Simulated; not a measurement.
`BCB(B)F` and `BB(C)F` differ in one atom or group.

PBE0-D4/def2-TZVP geometries, multiplicity 1. Each molecule was computed in one conformer, which needn't be the lowest.

```json
{"property": "HOMO energy (ωB97M-V/def2-TZVPP) / eV", "`BCB(B)F`": "-10.41"}
{"property": "size of the dipole moment (ωB97M-V/def2-TZVPP) / D", "`BCB(B)F`": "1.18"}
{"property": "HOMO energy (PBE0/def2-TZVPP) / eV", "`BCB(B)F`": "-8.15"}
{"property": "HOMO energy (B3LYP/def2-TZVPP) / eV", "`BCB(B)F`": "-7.96"}
{"property": "size of the dipole moment (PBE/def2-TZVPP) / D", "`BCB(B)F`": "1.17"}
{"property": "LUMO energy (PBE/def2-TZVPP) / eV", "`BCB(B)F`": "-3.24"}
```

Q: What does the change do to each property? (Best estimate.)

A: The calculation gave: 
```csv
property,`BB(C)F`,shift
HOMO energy (ωB97M-V/def2-TZVPP) / eV,-10.31,0.10
size of the dipole moment (ωB97M-V/def2-TZVPP) / D,1.13,-0.05
HOMO energy (PBE0/def2-TZVPP) / eV,-8.02,0.13
HOMO energy (B3LYP/def2-TZVPP) / eV,-7.84,0.12
size of the dipole moment (PBE/def2-TZVPP) / D,1.11,-0.06
LUMO energy (PBE/def2-TZVPP) / eV,-3.00,0.24
```

With PBE0 the HOMO rises by 0.13 eV and the LUMO rises by 0.22 eV, so the gap widens by about 0.09 eV. PBE moves the HOMO by 0.22 eV and ωB97M-V by 0.10 eV. The zero-point energy changes by -30.2 kJ/mol with -6 modes. Dipoles are sizes alone; their direction can turn.

B3LYP here is the variant with VWN-RPA as its local correlation; programs differ in this.

Wall-clock times of runs on species here (9 to 11 atoms): PBE0-D4/def2-TZVPP single point (2 runs), 2 to 4 s each; B97M-V/def2-TZVPP single point (2 runs), 5.5 to 14 s each; PBE0-D4/def2-TZVP relaxation (2 runs), 20 to 91 s each; PBE0-D4/def2-TZVP vibrational analysis (2 runs), 75 s to 3.6 min each. They ran on 2 threads of AMD EPYC 7B13 or Arm Neoverse V1. The hosts were shared, so the times are rough. The program was a development build.
